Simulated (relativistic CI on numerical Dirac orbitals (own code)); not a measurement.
Lr IX: computed level list

Method of calculation: Dirac-Coulomb-Breit CI, separate exchange-only KLI orbitals for each configuration, QED by a radiative potential, unscaled Slater integrals (own radial code, finite nucleus).

Configurations in the expansion (outside the closed core [Xe] 4f14 5d10): 5f⁹6s²6p⁶, 5f¹⁰6s²6p⁵, 5f¹⁰6s6p⁶, 5f⁸6s²6p⁶7s, 5f¹⁰6p⁶7s, 5f¹¹6p⁶, 5f¹²6p⁵. Double excitations out of closed p, d and f shells are left out; levels of such configurations are missing from the list, as are those of other unlisted configurations, and high levels can miss mixing partners.

```tsv
No.	Configuration	Term	J	E (cm⁻¹)	%	Next component (%)	Lifetime (s)
1	5f¹⁰(5I)6p⁵	⁶K°	19/2	0.0	79	19 ⁴L°	
2	5f⁹6s²6p⁶	⁶H°	15/2	6696.6	53	27 ⁴I°	
3	5f¹⁰(5I)6p⁵	⁶I°	17/2	8672.8	47	36 ⁴K°	4.56e-01
4	5f⁹6s²6p⁶	⁴F°	9/2	14220.0	36	17 ⁶F°	
5	5f¹⁰(5I)6p⁵	⁴H°	13/2	14624.0	60	13 ²I°	
6	5f⁹6s²6p⁶	⁴G°	11/2	15016.4	26	24 ⁶F°	
7	5f¹⁰(5I)6p⁵	⁶H°	15/2	18435.0	29	25 ⁴I°	1.03e-01
8	5f¹⁰(5F)6p⁵	⁶G°	13/2	21847.8	23	23 ⁴H°	
9	5f¹⁰(5I)6p⁵	⁶K°	17/2	21850.5	73	17 ⁴K°	2.59e-03
10	5f¹⁰6s²6p⁵	²D°	3/2	22987.0	14	14 ²P°	
11	5f¹⁰(3P)6p⁵	⁴P°	5/2	23622.8	17	14 ²D°	
12	5f¹⁰(1D)6p⁵	²F°	7/2	23956.0	26	25 ⁴D°	
13	5f⁹6s²6p⁶	⁶H°	13/2	24641.1	51	13 ⁴I°	6.32e-03
14	5f¹⁰(3H)6p⁵	⁴I°	15/2	25413.7	49	27 ⁶K°	6.17e-02
15	5f⁹6s²6p⁶	⁶H°	11/2	26465.7	19	19 5f¹⁰6s²6p⁵ ⁴G°	6.68e-02
16	5f¹⁰(5F)6p⁵	⁴F°	9/2	27317.8	37	17 ²G°	
17	5f⁹6s²6p⁶	⁶F°	7/2	27871.7	19	13 5f¹⁰6s²6p⁵ ²F°	4.76e-02
18	5f¹⁰6s²6p⁵	²D°	3/2	29479.1	18	16 5f⁹6s²6p⁶ ⁴D°	4.57e+00
19	5f⁹6s²6p⁶	⁶F°	11/2	30123.2	32	15 5f¹⁰6s²6p⁵ ⁴H°	1.36e-02
20	5f⁹6s²6p⁶	⁴F°	7/2	30625.6	19	18 ⁴G°	6.28e-03
21	5f⁹6s²6p⁶	⁶H°	9/2	30962.6	27	21 ⁴G°	5.90e-03
22	5f¹⁰(5I)6p⁵	⁶I°	13/2	31938.6	38	16 ⁴H°	1.05e-02
23	5f¹⁰(5I)6p⁵	⁶I°	15/2	32294.1	32	30 ⁴K°	2.77e-03
24	5f¹⁰(5I)6p⁵	⁴H°	11/2	32902.6	34	20 ⁶H°	6.30e-03
25	5f⁹6s²6p⁶	⁶F°	5/2	33645.7	17	12 5f¹⁰6s²6p⁵ ⁴D°	
26	5f⁹6s²6p⁶	⁶H°	15/2	33867.4	23	22 ²K°	3.46e-03
27	5f¹⁰(3H)6p⁵	⁴G°	11/2	34097.1	28	17 ⁶H°	4.73e-02
28	5f¹⁰(3K)6p⁵	⁴L°	19/2	35161.4	49	17 ⁴M°	3.69e-03
29	5f¹⁰(5F)6p⁵	⁶G°	11/2	35505.1	23	17 ⁴H°	1.18e-02
30	5f¹⁰(3H)6p⁵	²G°	9/2	36646.4	27	14 ²H°
```

Energies count from the lowest computed level; ° marks odd parity; lifetimes are radiative, by E1, M1, E2 decay to levels of this space only; some are left blank where a channel outside the calculation adds to the decay or the decay crosses a small, uncertain gap. Percentages are summed over parent terms; the parents shown are those of the largest component, closed shells are left out there.

The mean weight of the leading LS term, summed over parents, in these 30 levels is 34 %, and that of the leading jj configuration (from the same eigenvectors) 60 %, so jj coupling describes them better and the LS labels are nominal.

At this charge configurations can still be misplaced by up to about 7 % of their energy. Terms inside the open d or f shell come out 10 to 20 % too wide with unscaled integrals. Levels and lines within the n = 5 or 6 shells can be off by up to 10 % or somewhat more, and those that change n by about 2 %, since core polarisation is missing. Levels that differ in their count of f electrons can be misplaced by several ten thousand cm⁻¹, since the correlation energy of f electrons is missing or only estimated; rates across such gaps can be off by orders of magnitude. The computed lowest level isn't the tabulated ground level, which NIST ASD gives as 5f9 6H°15/2.

LS names give the leading component of a level, which can be under half, so a name can repeat, a term be missing and a line seem to break the LS rules.

The run behind this took 1.2 s of wall time on one thread of Arm Neoverse V2. The host was shared with other jobs, which can slow a run.
